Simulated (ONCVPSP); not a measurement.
# PBE ONCV dataset for La, scalar-relativistic all-electron reference.

* Element: La
* Generator: ONCVPSP 4.0.1
* Type: optimised norm-conserving Vanderbilt (ONCV)
* Functional: PBE
* Relativity: scalar-relativistic
* Frozen core: [Kr] 4d10
* Valence charge: 11
* Reference configuration: 5s2 5p6 5d1 6s1 (charge +1)
* Partial waves: 5s+6s: rc 2.45 bohr, ncon 4, nbas 9, qcut 5.2 1/bohr, 2 projectors; 5p: rc 2.35 bohr, ncon 4, nbas 9, qcut 7.4 1/bohr, 2 projectors, debl 0.6 Ha; 5d: rc 2.35 bohr, ncon 3, nbas 8, qcut 6 1/bohr, local; f scattering state at 0.18 Ha: rc 3.40 bohr, ncon 3, nbas 8, qcut 3.6 1/bohr, 2 projectors, debl 1.4 Ha
* Local potential: the d channel
* Core correction: polynomial model core, fcfact 0.6

In the p channel the program set the typed energies aside and used -1.036, 0.250 Ha. In the f channel the program set the typed energies aside and used -0.374, 1.026 Ha.

All-electron outer shells of the reference configuration (PBE, scalar-relativistic, ld1.x):

```csv
shell,level (eV),outermost node (bohr),outermost maximum (bohr)
5s,-44.74,0.77,1.41
5p,-28.20,0.83,1.58
5d,-8.51,0.95,2.19
6s,-8.34,1.85,3.60
```

What the tests gave:

```json
{"Cutoffs needed": "14 Ha and 17 Ha (the cutoffs (Ha) at which the residual kinetic energy of the hardest occupied pseudo-wave falls to 1 and 0.1 mHa per electron) The cutoffs count occupied waves only; projector 2 of the f channel, the hardest unoccupied one, needs 45 Ha at the loose tolerance.", "Ghost test": "no bound ghost flagged; no localised positive-energy state flagged", "Largest excitation error": "-115 meV (all-electron minus pseudo) for 5s1 5p6 5d1 6s2, out of 4 test configurations", "rms error of d²Exc/dni dnj": "2.64 mHa without and 0.96 mHa with the model core"}
```

Generation and tests took about 5.7 s on one core of a shared server CPU.
